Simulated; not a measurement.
Reaction (isomerisation): `[SiH3][CH2][GeH2][Cl]` → `ClC[SiH2][GeH3]`

Computed with an electronic-structure code on PBE0-D4/def2-TZVP structures; ΔE is electronic, products minus reactants. CBS: MP2 limit from def2 TZ/QZ plus the TZ coupled-cluster correction, frozen cores. Functionals use def2-TZVPP. For Ge outer-core shells are correlated without core-valence functions, which leaves a few kJ/mol of doubt a bond. Scalar relativity is left out up to krypton. Each species was taken in one conformer, which may not be the lowest.

```csv
level,ΔE (eV)
ωB97X-V,1.32
HF/def2-TZVPP,1.50
```

Problem. What does CCSD(T)/CBS give? (Best estimate.)

Solution. The program gave: +1.34 eV. The listed levels differ from it by -0.02, 0.16 eV.

Largest T1 diagnostic among the species: 0.011.

In def2-TZVPP, CCSD(T) changes the Hartree–Fock value by −0.14 eV (the triples alone add −0.02 eV) and MP2 changes it by −0.05 eV. From PBE to PBE0 (25 % exact exchange), in def2-TZVPP and without D4, ΔE moves by +0.09 eV.

CCSD(T)/CBS has its own doubt, a few kJ/mol and more with outer-core shells, so smaller differences from it don't rank the levels.

Wall times of runs on species here (11 atoms): PBE0-D4/def2-TZVPP single point (2 runs), 4.2 to 4.4 s each; CCSD(T)/def2-TZVPP single point (2 runs), 3.8 min each. They ran on 4 threads of Arm Neoverse V1. The hosts were shared, so the times are rough. The program was a development build.
